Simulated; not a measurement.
Reactions of `CC[N](C)[Ti]([Cl])([Cl])[Cl]`.

Program: an electronic-structure code. Geometries: PBE0-D4/def2-TZVP. ΔE: electronic, gas phase. CCSD(T)/CBS is the MP2 limit (def2-TZVPP, def2-QZVPP) plus CCSD(T) − MP2 in def2-TZVPP, frozen cores. This one scheme is used for every species. DFT in def2-TZVPP. B3LYP here is the variant with VWN-RPA as its local correlation; programs differ in this. Elements past krypton have def2 core potentials. For Br, Hf, In, Se, Ti outer-core shells are correlated without core-valence functions, which leaves a few kJ/mol of doubt a bond. Scalar relativity is left out up to krypton. One conformer a species, not always the lowest.

```csv
reaction,ωB97X-V (kJ/mol),MP2/CBS(def2) (kJ/mol),B3LYP-D4 (kJ/mol),PBE-D4 (kJ/mol),CCSD(T)/CBS(def2) (kJ/mol)
`CC[N](C)[Ti]([Cl])([Cl])[Cl]` + `CCNC` → `CC[N](C)[Ti]([Cl])([Cl])[N](C)CC` + HCl,71,58,69,67,56
`CC[N](C)[Ti]([Cl])([Cl])[Cl]` + `[Cl][Al]([Cl])[Br]` → `[Cl][Ti]([Cl])([Cl])[Br]` + `CC[N](C)[Al]([Cl])[Cl]`,29,32,20,19,33
`CC[N](C)[Ti]([Cl])([Cl])[Cl]` + `BS[SiH2]C` → `C[SiH2][S][Ti]([Cl])([Cl])[Cl]` + `BN(C)CC`,-58,-67,-69,-70,-62
`CC[N](C)[Ti]([Cl])([Cl])[Cl]` + `CC(C)N` → `CC(C)[NH][Ti]([Cl])([Cl])[Cl]` + `CCNC`,10,22,11,12,16
`CC[N](C)[Ti]([Cl])([Cl])[Cl]` + CH₃SH → `C[S][Ti]([Cl])([Cl])[Cl]` + `CCNC`,15,13,7,0,15
`CC[N](C)[Ti]([Cl])([Cl])[Cl]` + `[SH][Hf]([Cl])([Cl])[Cl]` → `[SH][Ti]([Cl])([Cl])[Cl]` + `CC[N](C)[Hf]([Cl])([Cl])[Cl]`,26,29,22,20,30
`CC[N](C)[Ti]([Cl])([Cl])[Cl]` + `C[Se][InH][Cl]` → `C[Se][Ti]([Cl])([Cl])[Cl]` + `CC[N](C)[InH][Cl]`,110,95,103,96,100
`CC[N](C)[Ti]([Cl])([Cl])[Cl]` + `C[SeH]` → `C[Se][Ti]([Cl])([Cl])[Cl]` + `CCNC`,11,-2,1,-6,5
`CC[N](C)[Ti]([Cl])([Cl])[Cl]` + NH₃ → `[NH2][Ti]([Cl])([Cl])[Cl]` + `CCNC`,28,58,33,34,43
`CC[N](C)[Ti]([Cl])([Cl])[Cl]` + HCl → `[Cl][Ti]([Cl])([Cl])[Cl]` + `CCNC`,-35,-21,-37,-40,-25
```

Largest T1 diagnostic: 0.026, for `[SH][Ti]([Cl])([Cl])[Cl]`, so its coupled-cluster energy is less sure.

Wall-clock times of runs on species here (2 to 27 atoms): PBE-D4/def2-TZVPP single point (24 runs), 0.25 to 17 s each on 2 to 11 threads, plus one NVIDIA H100 GPU for 8 of the runs; PBE0-D4/def2-TZVP vibrational analysis (21 runs), 1.5 s to 17 min each on 2 to 8 threads, plus one NVIDIA H100 GPU for 5 of the runs. They ran on various AMD EPYC, Arm Neoverse and Intel Xeon processors (where recorded). Some hosts and some GPUs were shared with other jobs. The program was a development build.
